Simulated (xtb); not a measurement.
xtb input (GFN1-xTB):

```bash
xtb mol.xyz --gfn 1 --sp --chrg 0 --uhf 0
```
mol.xyz:
```
8

B      0.87904249     0.00241019     0.00169960
B     -0.87904249    -0.00241019    -0.00169960
H     -0.00266327     0.97413916    -0.00396112
H      1.45447647     0.00820186     1.03912348
H      1.45850688    -0.00021494    -1.03349131
H      0.00266327    -0.97413916     0.00396112
H     -1.45850688     0.00021494     1.03349131
H     -1.45447647    -0.00820186    -1.03912348
```

End of the output:

```
         :::::::::::::::::::::::::::::::::::::::::::::::::::::
         ::                     SUMMARY                     ::
         :::::::::::::::::::::::::::::::::::::::::::::::::::::
         :: total energy              -5.925021880405 Eh    ::
         :: gradient norm              0.019747837515 Eh/a0 ::
         :: HOMO-LUMO gap              6.231551976237 eV    ::
         ::.................................................::
         :: SCC energy                -5.998269074049 Eh    ::
         :: -> electrostatic           0.003043083489 Eh    ::
         :: repulsion energy           0.074639958625 Eh    ::
         :: dispersion energy         -0.001392764981 Eh    ::
         :: halogen bond corr.         0.000000000000 Eh    ::
         :: add. restraining           0.000000000000 Eh    ::
         :: total charge               0.000000000000 e     ::
         :::::::::::::::::::::::::::::::::::::::::::::::::::::

           -------------------------------------------------
          |                Property Printout                |
           -------------------------------------------------

    * Orbital Energies and Occupations

         #    Occupation            Energy/Eh            Energy/eV
      -------------------------------------------------------------
         1        2.0000           -0.6087184             -16.5641
         2        2.0000           -0.5413542             -14.7310
         3        2.0000           -0.4945220             -13.4566
         4        2.0000           -0.4828388             -13.1387
         5        2.0000           -0.4653501             -12.6628
         6        2.0000           -0.4493810             -12.2283 (HOMO)
         7                         -0.2203757              -5.9967 (LUMO)
         8                         -0.0966066              -2.6288
         9                         -0.0823194              -2.2400
        10                         -0.0808490              -2.2000
        11                         -0.0661439              -1.7999
        12                         -0.0458499              -1.2476
        13                         -0.0455453              -1.2394
        14                          0.1022323               2.7819
        15                          0.1342910               3.6542
        16                          0.2618203               7.1245
        17                          0.2725080               7.4153
       ...                                ...                  ...
        20                          0.5438809              14.7998
      -------------------------------------------------------------
                  HL-Gap            0.2290053 Eh            6.2316 eV
Note: The following floating-point exceptions are signalling: IEEE_DENORMAL
normal termination of xtb
             Fermi-level           -0.3348783 Eh           -9.1125 eV

  Mulliken/CM5 charges         n(s)   n(p)   n(d)
     1B     0.12635 -0.23310   0.906  1.967  0.000
     2B     0.12635 -0.23310   0.906  1.967  0.000
     3H     0.03462  0.18370   0.965  0.000  0.000
     4H    -0.08049  0.02470   1.080  0.000  0.000
     5H    -0.08049  0.02470   1.080  0.000  0.000
     6H     0.03462  0.18370   0.965  0.000  0.000
     7H    -0.08049  0.02470   1.080  0.000  0.000
     8H    -0.08049  0.02470   1.080  0.000  0.000

Wiberg/Mayer (AO) data.
largest (>0.10) Wiberg bond orders for each atom

 ---------------------------------------------------------------------------
     #   Z sym  total        # sym  WBO       # sym  WBO       # sym  WBO
 ---------------------------------------------------------------------------
     1   5 B    3.517 --     5 H    0.962     4 H    0.962     2 B    0.577
                             3 H    0.501     6 H    0.501
     2   5 B    3.517 --     7 H    0.962     8 H    0.962     1 B    0.577
                             6 H    0.501     3 H    0.501
     3   1 H    1.028 --     1 B    0.501     2 B    0.501
     4   1 H    0.993 --     1 B    0.962
     5   1 H    0.993 --     1 B    0.962
     6   1 H    1.028 --     2 B    0.501     1 B    0.501
     7   1 H    0.993 --     2 B    0.962
     8   1 H    0.993 --     2 B    0.962
 ---------------------------------------------------------------------------

Topologies differ in total number of bonds
Writing topology from bond orders to xtbtopo.mol

 dipole moment from electron density (au)
     X       Y       Z
   0.0000   0.0000   0.0000  total (Debye):    0.000

           -------------------------------------------------
          | TOTAL ENERGY               -5.925021880405 Eh   |
          | GRADIENT NORM               0.019747837515 Eh/α |
          | HOMO-LUMO GAP               6.231551976237 eV   |
           -------------------------------------------------

------------------------------------------------------------------------
------------------------------------------------------------------------
 total:
 SCF:
```
